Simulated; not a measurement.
**Ligand exchange: C3H9BO + C4H10S → C3H9BS + C4H10O**

Gas-phase species: C3H9BO `CC(C)BO`, singlet; C4H10S (isobutyl mercaptan) `CC(C)CS`, singlet; C3H9BS `CC(C)BS`, singlet; C4H10O (2-methyl-1-propanol) `CC(C)CO`, singlet. The partners trade OH for SH: B–OH and C–SH bonds give way to B–SH and C–OH.

Shapes, held fixed at every level: PBE0-D4/def2-TZVP. Flexible molecules stand in one conformer, not always the lowest. Programs: an electronic-structure code. Electronic energies: no zero-point or thermal term.

Q: Estimate ΔE of this reaction.

A: The highest level, CCSD(T)/CBS estimate, gives ΔE = +77.5 kJ/mol; the levels span +68.5 to +77.5. The column of differences is taken from that level and isn't an error. No measured value is set beside it here. The CBS estimate extrapolates MP2 from def2-TZVPP and def2-QZVPP and adds CCSD(T) − MP2 in the triple-zeta set, cores frozen. Core time is wall time times threads, on shared x86 and Arm servers, and rough.

```tsv
level	kind	ΔE (kJ/mol)	less CCSD(T)/CBS estimate	core time (sum over the molecules)
PBE-D4/def2-TZVPP	GGA	+68.5	-9.0	46 s
r2SCAN-D4/def2-TZVPP	meta-GGA	+70.7	-6.8	78 s
B3LYP-D4/def2-TZVPP	global hybrid	+75.0	-2.5	87 s
wB97M-V/def2-TZVPP	range-separated hybrid	+77.0	-0.5	3 min
wB97X-V/def2-TZVPP	range-separated hybrid	+74.0	-3.5	2.1 min
B2PLYP/def2-TZVPP	double hybrid	+76.2	-1.3	1.7 min
CCSD(T)/CBS estimate	coupled cluster or CI	+77.5	0.0	–
```

Timing: 34 timed runs behind this (inputs of 14 to 15 atoms) took 2.5 s to 16 min of wall time each (median 8.5 s), on 4 threads of Arm Neoverse V1 or Intel Xeon Platinum 8488C. For example: PBE-D4/def2-TZVPP single point (4 runs), 2.5 to 3.5 s each; CCSD(T)/def2-TZVPP single point (4 runs), 4.3 to 16 min each. The times give a sense of scale, and aren't a controlled comparison. The hosts were shared with other jobs. The program was a development build.
